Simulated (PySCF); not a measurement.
# `F[C@H]1C=C[C@@H](OC)OC1`, C₆H₉FO₂

Geometry:
| atom | x (Å) | y (Å) | z (Å) |
| --- | --- | --- | --- |
| C1 | 2.622 | 0.743 | 0.193 |
| O2 | 1.644 | -0.182 | -0.233 |
| C3 | 0.585 | -0.348 | 0.672 |
| C4 | -0.220 | -1.525 | 0.188 |
| C5 | -1.456 | -1.390 | -0.261 |
| C6 | -2.123 | -0.048 | -0.290 |
| F7 | -2.901 | 0.073 | -1.424 |
| C8 | -1.053 | 1.046 | -0.272 |
| O9 | -0.181 | 0.823 | 0.816 |
| H10 | 3.348 | 0.806 | -0.614 |
| H11 | 2.181 | 1.727 | 0.377 |
| H12 | 3.112 | 0.394 | 1.109 |
| H13 | 0.980 | -0.540 | 1.686 |
| H14 | 0.293 | -2.472 | 0.198 |
| H15 | -2.035 | -2.223 | -0.628 |
| H16 | -2.809 | 0.063 | 0.562 |
| H17 | -0.504 | 1.026 | -1.222 |
| H18 | -1.490 | 2.035 | -0.120 |

The calculation used GIAO PBE/pcSseg-1 magnetisability, rotational g tensor and spin-rotation constants, non-relativistic, gas phase (PySCF). Geometry: GFN2-xTB.

(1) Give the nuclear spin-rotation constants along the inertial axes (H = +C I·J) beside the isotropic shieldings.

Results:

(1) Rotational constants 3.5842, 1.0643, 0.9422 GHz. A star marks the isotopologue with that one atom substituted, in its own axes.
```tsv
atom	isotope	Caa (kHz)	Cbb (kHz)	Ccc (kHz)	mean (kHz)	σ (ppm)
F7	19F	1.745	0.436	0.419	0.867	393.8
H10	1H	-0.264	-0.114	0.026	-0.117	27.8
H11	1H	-0.319	0.030	-0.081	-0.123	27.5
H12	1H	-0.166	-0.091	-0.029	-0.095	28.4
H13	1H	-0.115	-0.105	-0.002	-0.073	26.6
H14	1H	-0.292	0.084	-0.110	-0.106	25.7
H15	1H	-0.046	0.009	-0.101	-0.046	25.3
H16	1H	-0.245	-0.099	0.035	-0.103	26.1
H17	1H	-0.339	-0.100	0.041	-0.133	27.4
H18	1H	-0.353	0.052	-0.097	-0.132	27.7
C1	13C*	0.617	0.228	0.225	0.357	123.2
O2	17O*	-0.530	-0.106	-0.090	-0.242	256.9
C3	13C*	1.052	0.298	0.239	0.530	79.4
C4	13C*	1.150	0.513	0.166	0.610	47.5
C5	13C*	1.288	0.492	0.165	0.648	43.4
C6	13C*	0.927	0.306	0.212	0.482	91.9
C8	13C*	0.708	0.264	0.200	0.391	117.1
O9	17O*	-0.524	-0.093	-0.079	-0.232	267.3
```
For the geometry as given, no vibrational averaging.

Time and hardware: the PySCF run behind this (18 atoms in its input) needed 66 s of wall time on one thread of Arm Neoverse V1, with a peak memory of 0.69 GiB. The host was shared, so the time is rough.
